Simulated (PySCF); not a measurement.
## Mayer bond orders and bond lengths

Compound: C3H10O3Si2.
SMILES with atom numbers: `[SiH3:1][O:2][SiH:3]1[O:4][CH2:5][CH2:6][CH2:7][O:8]1` (hydrogens: H9, H10, H11 on Si1; H12 on Si3; H13, H14 on C5; H15, H16 on C6; H17, H18 on C7)

Cartesian coordinates in Å at the GFN2-xTB level; atoms count from 1:
```
atom  x, y, z in Å
Si1    3.390   -0.136   -0.329
O2     2.007   -0.664    0.333
Si3    0.411   -0.635    0.485
O4    -0.292   -1.240   -0.850
C5    -1.479   -0.697   -1.366
C6    -2.207    0.192   -0.365
C7    -1.312    1.335    0.099
O8    -0.124    0.887    0.696
H9     3.621    1.238    0.116
H10    3.298   -0.198   -1.788
H11    4.380   -1.070    0.203
H12    0.129   -1.458    1.648
H13   -1.232   -0.117   -2.265
H14   -2.119   -1.537   -1.660
H15   -3.111    0.595   -0.821
H16   -2.481   -0.410    0.503
H17   -1.050    1.972   -0.756
H18   -1.836    1.949    0.841
```

Bond orders from the PBE0/pcSseg-1 density (PySCF). Isolated species at its GFN2-xTB geometry (one conformer only).

(1) Where do the orders between heavy atoms depart from those drawn in the SMILES?

(2) Set the Mayer orders of the bonds beside their lengths.

Results:

(1) The largest departure is 0.113, at O4–C5 (drawn single, 0.887) and C7–O8 (drawn single, 0.887).

(2) 
```json
{"bond": "Si1–O2", "drawn as": "single", "length (Å)": "1.622", "Mayer order": "0.907"}
{"bond": "O2–Si3", "drawn as": "single", "length (Å)": "1.604", "Mayer order": "1.014"}
{"bond": "Si3–O4", "drawn as": "single", "length (Å)": "1.626", "Mayer order": "0.987"}
{"bond": "O4–C5", "drawn as": "single", "length (Å)": "1.403", "Mayer order": "0.887"}
{"bond": "C5–C6", "drawn as": "single", "length (Å)": "1.524", "Mayer order": "1.036"}
{"bond": "C6–C7", "drawn as": "single", "length (Å)": "1.524", "Mayer order": "1.036"}
{"bond": "C7–O8", "drawn as": "single", "length (Å)": "1.404", "Mayer order": "0.887"}
{"bond": "O8–Si3", "drawn as": "single", "length (Å)": "1.626", "Mayer order": "0.975"}
{"bond": "Si1–H9", "drawn as": "single", "length (Å)": "1.463", "Mayer order": "0.927"}
{"bond": "Si1–H10", "drawn as": "single", "length (Å)": "1.464", "Mayer order": "0.925"}
{"bond": "Si1–H11", "drawn as": "single", "length (Å)": "1.460", "Mayer order": "0.936"}
{"bond": "Si3–H12", "drawn as": "single", "length (Å)": "1.453", "Mayer order": "0.904"}
{"bond": "C5–H13", "drawn as": "single", "length (Å)": "1.098", "Mayer order": "0.949"}
{"bond": "C5–H14", "drawn as": "single", "length (Å)": "1.097", "Mayer order": "0.955"}
{"bond": "C6–H15", "drawn as": "single", "length (Å)": "1.090", "Mayer order": "0.940"}
{"bond": "C6–H16", "drawn as": "single", "length (Å)": "1.091", "Mayer order": "0.934"}
{"bond": "C7–H17", "drawn as": "single", "length (Å)": "1.098", "Mayer order": "0.948"}
{"bond": "C7–H18", "drawn as": "single", "length (Å)": "1.096", "Mayer order": "0.955"}
```

By pair of heavy elements: O–Si: lowest Si1–O2 (0.907, 1.622 Å), highest O2–Si3 (1.014, 1.604 Å); in 2 of the 6 pairs the longer bond (by over 0.003 Å) has the higher order (by 0.02 or more). C–O: all 2 within 0.02 of one another (0.887 to 0.887). C–C: all 2 within 0.02 of one another (1.036 to 1.036).

Problem. Sum the orders of all bonds at each heavy atom with more than one neighbour and set the sums beside the valence in the SMILES.

Solution. Si1 3.695 (drawn 4), O2 1.921 (drawn 2), Si3 3.880 (drawn 4), O4 1.874 (drawn 2), C5 3.827 (drawn 4), C6 3.946 (drawn 4), C7 3.826 (drawn 4), O8 1.862 (drawn 2). Orders between atoms that aren't bonded are not in these sums.

For a closed shell the Mayer order of atoms A and B is Σ (PS)μν (PS)νμ over the basis functions μ on A and ν on B, with P the density and S the overlap matrix.

Timing: the PBE0/pcSseg-1 NMR shielding run behind this (18 atoms in its input) took 69 s on one thread of Arm Neoverse N1, with a peak memory of 0.9 GiB. The host was shared, so the time is rough.
